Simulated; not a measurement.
The californium ion Cf55+, 43 electrons, occupied as [Kr] 4d7. All-electron calculation, scalar-relativistic Kohn-Sham, SOGGA, spin-polarised, spherical densities, finite nucleus; open shells are filled with parallel spins first (spin-orbit coupling, left out, can overturn this in heavy ions); Fermi nuclear charge, rms radius 5.84 fm (estimated from 0.836 A^(1/3) + 0.57 fm). Program: a radial shooting solver on a logarithmic mesh with Libxc functionals.

Normalised radial functions P(r) = r R(r), r in bohr:

r         4s down  5s down
0.001088   0.4094   0.2644
0.001406   0.4702   0.3037
0.001802   0.5308   0.3427
0.002327   0.5909   0.3814
0.002982   0.6404   0.4132
0.003852   0.6726   0.4336
0.004936   0.6725   0.4331
0.006377   0.6228   0.4003
0.008171   0.5082   0.3253
0.01056    0.3044   0.1925
0.01353    0.0193   0.0073
0.01747   -0.3451  -0.2283
0.02239   -0.7051  -0.4592
0.02892   -0.9664  -0.6220
0.03706   -0.9618  -0.6070
0.04788   -0.5594  -0.3288
0.06135    0.1978   0.1738
0.07925    1.0614   0.7142
0.1016     1.4422   0.8777
0.1312     0.8711   0.3598
0.1681    -0.5176  -0.6085
0.2172    -1.9231  -1.2080
0.2783    -2.2999  -0.5894
0.3595    -1.5972   0.9297
0.4606    -0.6778   1.8320
0.595     -0.1551   1.4237
0.7625    -0.0185   0.5610
0.985     -0.0008   0.1001
1.262     0.0000   0.0078

4s down: eigenvalue -4312.9 eV, 3 radial nodes at r = 0.0137, 0.0579, 0.155 bohr, <r> = 0.270 bohr, 90 % of the charge inside 0.383 bohr. 5s down (empty): eigenvalue -2435.7 eV, 4 radial nodes at r = 0.0136, 0.0568, 0.145, 0.309 bohr, <r> = 0.468 bohr, 90 % of the charge inside 0.649 bohr.

Cost: the calculation behind this took 0.18 s of wall time on one thread of Arm Neoverse V2. The host was shared with other jobs.
